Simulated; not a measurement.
Several starts with the same atoms were relaxed. TaH4. Multiplicity 2 throughout.

The numbers are results of CCSD(T)/def2-TZVP with def2 ECPs, unrestricted, no frozen orbitals, not measurements.

```csv
,start,first stationary point,final structure,point group,ΔE (kcal/mol)
A,seesaw,minimum,"same bonds, tetrahedral",D2d,0.0
B,square planar,"saddle of order 4 (D4h; square planar; against the end: H–Ta 1.85 against 1.78 Å; sorted bond angles differing by up to 65°, perhaps another electronic state)","same bonds, tetrahedral",D2d,0.0
C,trigonal monopyramidal,minimum,"same bonds, tetrahedral",D2d,0.0
D,tetrahedral,first-order saddle (D2d; tetrahedral; against the end: another conformation or arrangement),"same bonds, tetrahedral",D2d,0.0
E,square pyramidal with the centre at the apex,minimum,"same bonds, square pyramidal with the centre at the apex; against D: sorted bond angles differing by up to 28°",C4v,18.5
```

A symmetric start tends to keep its symmetry and may stop on a saddle point; such points were followed down their imaginary modes. ΔE is the electronic energy of the final structure above the lowest one found. Bonds are judged by distance (1.2 times the sum of covalent radii, 1.32 for bridging hydrogen, 1.5 where pieces are held stiffly; atoms across a flat four-ring of two O, N, S or halogen bridges, and doubly bridged s-block atoms, are not joined). An optimiser finds the nearest stationary point, so a lower structure may exist.
Frozen orbitals beyond the core potentials: 0. Spin–orbit coupling is left out, which matters for heavy atoms. The multiplicity was held at 2; other spin states were not compared, and one may lie lower.
